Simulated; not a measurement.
Isolated molecules relaxed with PBE0-D4/def2-TZVP; ΔE leaves out vibrations. CCSD(T)/CBS adds triple-zeta CCSD(T) − MP2 to the extrapolated MP2 energy (def2 sets, frozen cores). This one scheme is used for every species. Elements past krypton have def2 core potentials. For Te outer-core shells are correlated without core-valence functions, which leaves a few kJ/mol of doubt a bond. Each species was taken in one conformer, which may not be the lowest.

Consider the formal exchange of groups at a Te–B bond: `CB[TeH]` + `CNC` → `CNC[TeH]` + `BC`.

```tsv
species	SCS-MP2/def2-TZVPP energy (Eh)
`CB[TeH]`	-333.20486
`CNC`	-134.87820
`CNC[TeH]`	-402.27225
`BC`	-65.76813
```

Task: Work out ΔE.

Result: ΔE = (-402.27225) + (-65.76813) − (-333.20486) − (-134.87820) = 0.04268 Eh = +112.1 kJ/mol. CCSD(T)/CBS gives +115.1 kJ/mol.

Largest T1 diagnostic among the species: 0.013.

In def2-TZVPP, CCSD(T) changes the Hartree–Fock value by +6.8 kJ/mol (the triples alone add +1.3 kJ/mol) and MP2 changes it by +7.0 kJ/mol. At CCSD(T), def2-SVP lies +12.4 kJ/mol from the extrapolated value and def2-TZVPP +1.6 kJ/mol. Leaving LDA and LC-ωPBE aside and taking each functional with its dispersion term where it has one, the values, not all of them listed here, spread over 11.4 kJ/mol, from BLYP-D4 to r2SCAN0-D4. LDA lies +5.0 kJ/mol from PBE without D4.

Wall times of runs on species here (7 to 11 atoms): BLYP-D4/def2-TZVPP single point (4 runs), 1.4 to 2.4 s each; CCSD(T)/def2-SVP single point (4 runs), 0.81 to 7 s each; PBE0-D4/def2-TZVP relaxation (4 runs), 12 to 39 s each; PBE0-D4/def2-TZVP vibrational analysis (4 runs), 38 s to 2.3 min each. They ran on 2 to 4 threads of Intel Xeon 6975P-C (where recorded). Some hosts were shared with other jobs. The program was a development build.
